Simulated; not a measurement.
Wavefunction ladder for C5H5F3, SMILES `FC1=CCCC1(F)F`

```xyz
13

F     1.390   -1.106    1.932
C     0.790   -0.564    0.885
C     1.287   -0.389   -0.328
C     0.296    0.294   -1.218
C    -0.994    0.363   -0.380
C    -0.599   -0.031    1.035
F    -0.619    1.030    1.894
F    -1.442   -0.950    1.578
H     2.284   -0.675   -0.635
H     0.651    1.291   -1.496
H     0.143   -0.254   -2.151
H    -1.457    1.349   -0.379
H    -1.729   -0.359   -0.737
```

The species carries charge 0 and has multiplicity 1. Geometry: relaxed with PBE0-D4/def2-TZVP. Frozen core, restricted reference.

| basis | HF (Eh) | MP2 corr. | CCSD corr. | (T) | CCSD(T) total |
| --- | --- | --- | --- | --- | --- |
| def2-SVP | ? | -1.20669 | -1.25429 | ? | ? |
| def2-TZVPP | -490.75095 | ? | – | – | – |
| def2-QZVPP | ? | -1.66542 | – | – | – |

Question: Fill in the withheld values. (Estimate.)

Answer: the program gave: def2-SVP HF (Eh): -490.16033; def2-SVP (T): -0.03512; def2-SVP CCSD(T) total: -491.44974; def2-TZVPP MP2 corr.: -1.54133; def2-QZVPP HF (Eh): -490.77194.

Wall-clock times of runs on this molecule (13 atoms): PBE0-D4/def2-SVP single point, 1.8 s; MP2/def2-TZVPP single point, 7.5 s; MP2/def2-QZVPP single point, 52 s; PBE0-D4/def2-TZVP vibrational analysis, 5.9 min. They ran on 4 threads of Arm Neoverse V2. The hosts were shared with other jobs. The program was a development build.
